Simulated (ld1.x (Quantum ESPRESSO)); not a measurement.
## Plane-wave convergence, RRKJ potential for W

| Property | Result |
| --- | --- |
| Element | W |
| Generator | ld1.x (Quantum ESPRESSO) 7.5 |
| Type | norm-conserving RRKJ (Kleinman–Bylander form) |
| Functional | LDA (PZ) |
| Relativity | scalar-relativistic |
| Frozen core | [Xe] 4f14 |
| Valence charge | 6 |
| Reference configuration | 5d4 6s2 6p0 |
| Partial waves | 6s (bound): rc 2.90 bohr; 6p (bound, empty): rc 2.75 bohr; 5d (bound): rc 2.20 bohr |
| Local potential | all-electron potential smoothed inside 2.25 bohr (lloc = -2) |
| Core correction | a·sin(br)/r model core, default radius (core density twice the valence density) |
| rho0 | 0.005 |

The pseudo-atom Hamiltonian at the reference potential is diagonalised in spherical Bessel functions j_l(qr) that vanish at 20 bohr, with q² up to the cutoff. All-electron valence levels (Ry): 6s -0.4345, 6p -0.1079, 5d -0.3441.

Problem. How do the lowest levels (Ry) of each channel move with the cutoff, and are there ghosts?

Solution.

```tsv
cutoff (Ry)	s #1	p #1	p #2	d #1	f #1	f #2	Σ f·Δε (mRy)
8	-0.4247	-0.1072	0.0505	-0.0788	0.1111	0.2316	1080.6
10	-0.4261	-0.1073	0.0505	-0.1455	0.1111	0.2315	811.0
15	-0.4321	-0.1079	0.0504	-0.2691	0.1111	0.2315	304.8
18	-0.4341	-0.1079	0.0503	-0.3203	0.1111	0.2315	95.9
21	-0.4344	-0.1079	0.0503	-0.3354	0.1111	0.2315	35.0
25	-0.4344	-0.1079	0.0503	-0.3416	0.1111	0.2315	10.1
35	-0.4345	-0.1079	0.0503	-0.3441	0.1111	0.2315	0.1
40	-0.4345	-0.1079	0.0503	-0.3441	0.1111	0.2315	0.0
400	-0.4345	-0.1079	0.0503	-0.3441	0.1111	0.2315	0.0
```

Result: no extra level below or beside the all-electron valence levels (s, p, d, f tested); 10 mRy is reached at 30 Ry and 1 mRy at 30 Ry.

Its largest configuration-test error is -545 meV.

Run time: the run behind this took 3.6 s (wall time) on one thread (processor not recorded).
